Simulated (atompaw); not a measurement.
# Which change was made? (Ra, PAW (atompaw))

```
Element                 : radium (Ra)
Generator               : atompaw 4.2.0.5
Type                    : PAW
Functional              : PBEsol
Relativity              : scalar-relativistic
Frozen core             : [Xe] 4f14 5d10
Valence charge          : 10
Reference configuration : 6s2 6p6 6d0 7s1 7p0 (charge +1)
Partial waves           : 6s (bound); 7s (bound); 6p (bound); 7p (bound, empty); 6d (bound, empty); 6d channel at 0.1 Ry
Local potential         : bessel scheme, radius 2.15 bohr
Core correction         : smooth core density matched at 2.75 bohr
Augmentation charge     : sinc compensation charge, radius 2.90 bohr; PAW radius 3.00 bohr; waves and projectors: bloechl
```

Cutoffs, loose and tight: the cutoffs (Ry, on a coarse ladder) from which the occupation-weighted sum of valence levels, in a spherical-Bessel basis at the reference potential, stays within 10 and 1 mRy of its value at 400 Ry. They see the waves, projectors and local potential, not the compensation charge or the core.

The base gives: outcome: generated; cutoff, loose: 10 Ry; cutoff, tight: 12 Ry; bound ghosts: none.

Problem. After one change the result is: outcome: generated; cutoff, loose: 12 Ry; cutoff, tight: 15 Ry; bound ghosts: none. Which change was it?
A. core [Rn], valence charge 2; reference 6d0 7s2 7p0; waves now 7s (bound); 7s channel at 0.35 Ry; 7p (bound); 7p channel at 1.25 Ry; 6d (bound); 6d channel at 2.05 Ry; local potential bessel scheme, radius 2.00 bohr; core correction smooth core density matched at 2.10 bohr; augmentation sinc compensation charge, radius 2.75 bohr; PAW radius 3.00 bohr; waves and projectors: bloechl
B. local potential bessel scheme, radius 2.76 bohr
C. local potential ultrasoft scheme with l = 3 at 0 Ry, radius 2.15 bohr
D. all radii scaled by about 0.74 (s 1.80, p 2.22, d 2.22 bohr); local potential bessel scheme, radius 1.58 bohr; augmentation sinc compensation charge, radius 2.14 bohr; PAW radius 2.22 bohr; waves and projectors: bloechl; core correction smooth core density matched at 2.02 bohr

Solution. B. The others give: local potential ultrasoft scheme with l = 3 at 0 Ry, radius 2.15 bohr → outcome: generated, no UPF (negative core plus compensation charge); cutoff, loose: 35 Ry; cutoff, tight: 45 Ry; bound ghosts: s | core [Rn], valence charge 2; reference 6d0 7s2 7p0; waves now 7s (bound); 7s channel at 0.35 Ry; 7p (bound); 7p channel at 1.25 Ry; 6d (bound); 6d channel at 2.05 Ry; local potential bessel scheme, radius 2.00 bohr; core correction smooth core density matched at 2.10 bohr; augmentation sinc compensation charge, radius 2.75 bohr; PAW radius 3.00 bohr; waves and projectors: bloechl → outcome: failed: atompaw: terminating projector 1000 | all radii scaled by about 0.74 (s 1.80, p 2.22, d 2.22 bohr); local potential bessel scheme, radius 1.58 bohr; augmentation sinc compensation charge, radius 2.14 bohr; PAW radius 2.22 bohr; waves and projectors: bloechl; core correction smooth core density matched at 2.02 bohr → outcome: failed: atompaw: The overlap operator has at least one negative eigenvalue!.

Run times: 4 timed runs behind this (2 unconverged or failed) lasted 8.6 to 13 s of wall time each, on one thread (processor not recorded).
